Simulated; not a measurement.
# Computed against measured: atomisation enthalpy at 298 K

8 molecules holding an element from Na to Cl; the atomisation enthalpy at 298 K in kJ/mol, computed less measured. Shapes, held fixed at every level: PBE0-D4/def2-TZVP. Flexible molecules stand in one conformer, not always the lowest. Thermal terms are harmonic and unscaled (PBE0-D4/def2-TZVP); the spin-orbit lowering of the free atoms is taken from their spectra. Programs: an electronic-structure code. Measured values: CRC Handbook of Chemistry and Physics, NIST-JANAF tables.

Levels: A = MP2/def2-TZVPP; B = CCSD(T)/def2-TZVPP; C = CCSD(T)/CBS estimate.

```json
{"molecule": "AlClF2 (SMILES [F][Al]([F])[Cl])", "from tabulated heats": "1609", "A": "+50", "B": "-47", "C": "+10"}
{"molecule": "SOF2 (thionyl fluoride)", "from tabulated heats": "1229", "A": "+73", "B": "-40", "C": "+41"}
{"molecule": "C2Cl3F3 (1,1,2-trichlorotrifluoroethane)", "from tabulated heats": "2753", "A": "+75", "B": "-109", "C": "-2"}
{"molecule": "C2H5NS (thioacetamide)", "from tabulated heats": "3262", "A": "-53", "B": "-111", "C": "-10"}
{"molecule": "C4H8S (SMILES C1CCSC1)", "from tabulated heats": "4923", "A": "-58", "B": "-127", "C": "-10"}
{"molecule": "C4H9Cl (1-chlorobutane)", "from tabulated heats": "5105", "A": "-69", "B": "-121", "C": "-7"}
{"molecule": "C4H10S (methyl propyl sulfide)", "from tabulated heats": "5407", "A": "-87", "B": "-131", "C": "-5"}
{"molecule": "C4H9ClO (2-chloroethyl ethyl ether)", "from tabulated heats": "5501", "A": "-91", "B": "-172", "C": "-37"}
```

(1) Sum up the errors.

Results:

(1) 
| level | kind | mean error | mean absolute error | worst case |
| --- | --- | --- | --- | --- |
| MP2/def2-TZVPP | perturbation theory | -20.0 | 69.5 | C4H9ClO |
| CCSD(T)/def2-TZVPP | coupled cluster or CI | -107.2 | 107.2 | C4H9ClO |
| CCSD(T)/CBS estimate | coupled cluster or CI | -2.5 | 15.2 | SOF2 |

On this set CCSD(T)/CBS estimate has the smallest mean absolute error and CCSD(T)/def2-TZVPP the largest. CCSD(T)/def2-TZVPP is too low in 8 of 8; CCSD(T)/CBS estimate is too low in 6 of 8. The heats of AlClF2, C2Cl3F3, C4H9Cl come from older tables and can be uncertain by 10 kJ/mol or more. Heats of the atoms come from ATcT where it has them. The levels differ in basis as well as in method. With so many references in doubt the order of the levels isn't settled. The tabulated values of SOF2, C4H9ClO are in doubt (older tables, estimates, or at odds with other calculations) and kept here. Over the 6 molecules whose values aren't doubted the mean absolute errors are A 65.3; B 107.7; C 7.3. For CCSD(T)/def2-TZVPP the error tends to grow with the atomisation enthalpy. Correlated wave functions converge slowly with the basis. The CBS estimate extrapolates MP2 from def2-TZVPP and def2-QZVPP and adds CCSD(T) − MP2 in the triple-zeta set, cores frozen. The set is small.

Wall time of the runs with 4 to 15 atoms in the input, where recorded: CCSD(T)/def2-TZVPP single point (8 runs), 4.7 s to 4.8 min each on 2 to 4 threads, plus one NVIDIA H100 GPU for 2 of the runs; PBE0-D4/def2-TZVP vibrational analysis (8 runs), 12 s to 4.7 min each on 2 to 4 threads, plus one NVIDIA H100 GPU for 2 of the runs. They ran on 2 to 4 threads of various AMD EPYC, Arm Neoverse and Intel Xeon processors (where recorded), plus one NVIDIA H100 GPU for 4 of the runs. Launch command of the longest: `dft run in.yaml --threads 4 --pin off --events-out ev --progress --plain --max-ram 10444MiB`. The times give a sense of scale, and aren't a controlled comparison. Some hosts and some GPUs were shared, and the program was a development build.
